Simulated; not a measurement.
Results of a calculation; reference values are marked as such.
Bk, 97 electrons, occupied as [Rn] 5f9 7s2. Level of theory: scalar-relativistic Kohn-Sham, PBE, spin-polarised, spherical densities, finite nucleus; open shells are filled with parallel spins first (spin-orbit coupling, left out, can overturn this in heavy ions); Fermi nuclear charge, rms radius 5.82 fm (estimated from 0.836 A^(1/3) + 0.57 fm) (a radial shooting solver on a logarithmic mesh with Libxc functionals).

Unscreened Slater integrals over Kohn-Sham orbitals (cm^-1). They are taken over the spin-up orbitals.

F0(7s,7s): 50325
F0(7s,5f): 64300
G3(7s,5f): 3462.0
F0(7s,6p): 62713
G1(7s,6p): 5744.2
F0(5f,5f): 164670
F2(5f,5f): 80281
F4(5f,5f): 51974
F6(5f,5f): 38009
F0(5f,6p): 132410
F2(5f,6p): 58368
G2(5f,6p): 39438
G4(5f,6p): 28749
F0(6p,6p): 118070
F2(6p,6p): 64230

Derived for the open shells (J is the average intra-shell exchange parameter used in DFT+U). 5f: F4/F2 = 0.647, F6/F2 = 0.473, J = (286 F2 + 195 F4 + 250 F6)/6435 = 6620 cm^-1.

Timing: the run behind this took 0.34 s of wall time on one thread (processor not recorded).
